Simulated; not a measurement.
Consider the substitution at a C–C bond: `BNC(C)O` + `[CH3][GeH2][SH]` → `C[S][GeH2][CH3]` + `BNCO`.

Calculated with an electronic-structure code (gas phase, PBE0-D4/def2-TZVP geometries, no zero-point term in ΔE). CCSD(T)/CBS adds triple-zeta CCSD(T) − MP2 to the extrapolated MP2 energy (def2 sets, frozen cores). DFT in def2-TZVPP. For Ge outer-core shells are correlated without core-valence functions, which leaves a few kJ/mol of doubt a bond. Scalar relativity is left out up to krypton. Each species was taken in one conformer, which may not be the lowest.

```json
{"level": "PBE-D4", "ΔE (kcal/mol)": "6.5"}
{"level": "MP2/def2-TZVPP", "ΔE (kcal/mol)": "7.9"}
{"level": "HF/def2-QZVPP", "ΔE (kcal/mol)": "8.3"}
{"level": "HF/CBS(def2)", "ΔE (kcal/mol)": "8.3"}
```

Task: What does CCSD(T)/CBS give? (Best estimate.)

Result: Computed: +7.8 kcal/mol. The listed levels differ from it by -1.3, 0.1, 0.5, 0.5 kcal/mol.

Largest T1 diagnostic among the species: 0.012.

CCSD(T)/CBS has its own doubt, a few kJ/mol and more with outer-core shells, so smaller differences from it don't rank the levels.

Wall-clock times of runs on species here (9 to 13 atoms): PBE-D4/def2-TZVPP single point (4 runs), 1.2 to 2.7 s each; PBE0-D4/def2-TZVP vibrational analysis (3 runs), 74 s to 1.9 min each. They ran on 2 to 4 threads of various AMD EPYC and Arm Neoverse processors. The hosts were shared, and the program was a development build.
